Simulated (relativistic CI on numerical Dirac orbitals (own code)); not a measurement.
Radial parameters of Rg93+

These numbers are calculated, not measured: Dirac-Coulomb-Breit CI, orbitals from a KLI potential per configuration, a model potential for QED, unscaled Slater integrals (own radial code, finite nucleus).

Slater integrals F^k, G^k are unscaled and averaged over j, outside the closed core [Ne]; ζ comes from projecting the Hamiltonian with its Breit term on Σ l·s of the shell.

- 3s2 3p5 3d: ζ(3p) = 1.4955e+07, F^2(3p,3d) = 884220, G^1(3p,3d) = 936430, G^3(3p,3d) = 622540, ζ(3d) = 1.6321e+06 cm⁻¹; <r>(3p) = 0.1087, <r^2>(3p) = 0.01392, <r>(3d) = 0.1007, <r^2>(3d) = 0.01173 (bohr units).
- 3s 3p6 3d: G^2(3s,3d) = 802620, ζ(3d) = 1.6381e+06 cm⁻¹; <r>(3s) = 0.1037, <r^2>(3s) = 0.01245, <r>(3d) = 0.1007, <r^2>(3d) = 0.01173 (bohr units).
- 3s2 3p5 4s: ζ(3p) = 1.5027e+07, G^1(3p,4s) = 137680 cm⁻¹; <r>(3p) = 0.1084, <r^2>(3p) = 0.01386, <r>(4s) = 0.1993, <r^2>(4s) = 0.0451 (bohr units).

Averages of the first 10 configurations, taken without configuration mixing, which lowers the lowest level and can move excited configurations by several eV; other configurations of the list can lie among them:

```csv
Configuration,Parity,States,Average energy above the lowest level (eV)
3s2 3p6,even,1,1.3
3s2 3p5 3d,odd,60,1666.6
3s 3p6 3d,even,20,3936.0
3s2 3p5 4s,odd,12,6564.4
3s2 3p5 4p,even,36,7450.0
3s2 3p5 4d,odd,60,8129.2
3s2 3p5 4f,even,84,8412.0
3s 3p6 4s,even,4,8843.4
3p6 3d2,even,45,7891.1
3p5 3d3,odd,720,9551.0
```

Run time: the calculation behind this took 2.6 s of wall time on one thread of Arm Neoverse N1. The host was shared, so the time is rough.
